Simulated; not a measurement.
Reactions of `[AlH2][NH][SiH2]O[SiH3]`.

Calculated with an electronic-structure code (gas phase, PBE0-D4/def2-TZVP geometries, no zero-point term in ΔE). CCSD(T)/CBS adds triple-zeta CCSD(T) − MP2 to the extrapolated MP2 energy (def2 sets, frozen cores). This one scheme is used for every species. DFT in def2-TZVPP. Each species was taken in one conformer, which may not be the lowest.

| reaction | ωB97X-V (kJ/mol) | CCSD/CBS(def2) (kJ/mol) | MP2/CBS(def2) (kJ/mol) |
| --- | --- | --- | --- |
| `[AlH2][NH][SiH2]O[SiH3]` + `C=N` → `C=N[SiH2]O[SiH3]` + `[NH2][AlH2]` | 20 | 23 | 21 |
| `[AlH2][NH][SiH2]O[SiH3]` → `O[SiH2][NH][AlH2]` + `[SiH2]` | 350 | 340 | 362 |
| `[AlH2][NH][SiH2]O[SiH3]` + HCl → `[AlH2][NH][SiH2]Cl` + `O[SiH3]` | 13 | 17 | 12 |
| `[AlH2][NH][SiH2]O[SiH3]` + CH₃OH → `CO[SiH2]O[SiH3]` + `[NH2][AlH2]` | -41 | -40 | -39 |
| `[AlH2][NH][SiH2]O[SiH3]` + `CC(C)S` → `C[C](C)([AlH2])S` + `N[SiH2]O[SiH3]` | 127 | 130 | 126 |

(1) Give the CCSD(T)/CBS values in the same order. (An estimate is asked.)

Largest T1 diagnostic: 0.014, for `[SiH2]`.

## Answers

(1) The program gave: 23, 341, 16, -39, 128 kJ/mol.

Wall-clock times of runs on species here (2 to 14 atoms): PBE0-D4/def2-TZVPP single point (14 runs), 0.2 to 5.5 s each; PBE0-D4/def2-TZVP vibrational analysis (13 runs), 0.9 s to 3.3 min each. They ran on 2 to 4 threads of various AMD EPYC and Arm Neoverse processors (where recorded). Some hosts were shared, so the times are rough. The program was a development build.
